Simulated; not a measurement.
Species: Md LXXI. Configuration: [Ar] 3d10 4s2 4p1 (the NIST ground configuration). All-electron calculation, non-relativistic Kohn-Sham, PBE, spin-polarised, spherical densities, point nucleus; open shells are filled with parallel spins first (spin-orbit coupling, left out, can overturn this in heavy ions); relativity is left out, which matters for an element this heavy. Program: a radial shooting solver on a logarithmic mesh with Libxc functionals.

Normalised radial functions P(r) = r R(r), r in bohr:

```
   r/bohr * 3p up, o 4p down (the largest magnitude, 2.88, reaches the edge; | marks zero, & curves that meet)
 0.001287                             &
 0.001624                             &
 0.002064                             &
 0.002624                             o*
 0.003309                             |&
 0.004207                             |&
 0.005348                             |o*
 0.006798                             | o*
 0.008573                             |  o *
   0.0109                             |   o  *
  0.01385                             |     o  *
  0.01747                             |      o    *
  0.02221                             |        o     *
  0.02824                             |         o     *
  0.03561                             |        o      *
  0.04527                             |      o     *
  0.05755                             |o   *
  0.07258                      *o     |
  0.09226          *      o           |
   0.1173  *             o            |
   0.1479  *                    o     |
    0.188         *                   |       o
    0.239                  *          |                  o
   0.3015                         *   |                    o
   0.3832                            *|             o
   0.4872                             *    o
   0.6144                             *o
    0.781                             &
```

3p up: eigenvalue -9573.5 eV, 1 radial node at r = 0.0638 bohr, <r> = 0.142 bohr, 90 % of the charge inside 0.210 bohr. 4p down (empty): eigenvalue -4966.1 eV, 2 radial nodes at r = 0.0596, 0.165 bohr, <r> = 0.279 bohr, 90 % of the charge inside 0.395 bohr.

Run time: the run behind this needed 0.13 s of wall time on one thread (processor not recorded).
